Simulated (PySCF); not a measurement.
H$_{3}$Si$_{2}$, charge +1, singlet, at a GFN2-xTB geometry (a state made from the parent by changing its charge); B3LYP/def2-SVPD, SS(V)PE(acetonitrile) (PySCF).

The PySCF input:
```python
from pyscf import gto, scf, dft, solvent

mol = gto.M(
    atom='''
Si    1.36798419   -0.02054300   -0.00849289
Si   -1.05322445    0.01581626    0.00653876
H    -1.44968559    1.40690450   -0.24908458
H    -1.46767315   -0.44688665    1.33762460
H    -1.48927766   -0.89384344   -1.06118220
''',
    basis='def2-svpd',
    charge=1,
    verbose=3,
)

mf = dft.RKS(mol)
mf.xc = 'b3lyp'
mf = mf.PCM()
mf.with_solvent.method = 'SS(V)PE'
mf.with_solvent.eps = 35.688
mf.kernel()
mf.analyze()
```

It wrote (shortened; the charges that `analyze()` prints under the Mulliken heading are taken in meta-Löwdin orthogonalised orbitals, and differ from plain Mulliken charges):

```
WARN: PCM is an experimental feature. It is still in testing.
Features and APIs may be changed in the future.

converged SCF energy = -580.353424067671
**** MO energy ****
MO #1   energy= -66.2803054575309  occ= 2
MO #2   energy= -66.1497486190304  occ= 2
MO #3   energy= -5.43990555878546  occ= 2
MO #4   energy= -5.32097522678269  occ= 2
MO #5   energy= -3.80451773455608  occ= 2
MO #6   energy= -3.80451733016056  occ= 2
MO #7   energy= -3.79260466413866  occ= 2
MO #8   energy= -3.68357818149207  occ= 2
MO #9   energy= -3.6817025799914   occ= 2
MO #10  energy= -3.6817002772226   occ= 2
MO #11  energy= -0.604245793936161 occ= 2
MO #12  energy= -0.505988080931671 occ= 2
MO #13  energy= -0.394351086224187 occ= 2
MO #14  energy= -0.394310709928261 occ= 2
MO #15  energy= -0.308635779328113 occ= 2
MO #16  energy= -0.191342785817955 occ= 0
MO #17  energy= -0.191303881158048 occ= 0
MO #18  energy= -0.0294389601051677 occ= 0
MO #19  energy= -0.00311791076308632 occ= 0
MO #20  energy= 0.0116156104342511 occ= 0
MO #21  energy= 0.0116494510724191 occ= 0
MO #22  energy= 0.0551811139299736 occ= 0
MO #23  energy= 0.0670590057879218 occ= 0
 ** Mulliken atomic charges  **
charge of    0Si =      0.81997
charge of    1Si =      0.30363
charge of    2H =     -0.04134
charge of    3H =     -0.04125
charge of    4H =     -0.04102

WARN: System has nonzero charge 1; the dipole moment is origin-dependent.
Location of origin: [0. 0. 0.]

Dipole moment(X, Y, Z, Debye):  3.50431, -0.05677, -0.02366
```
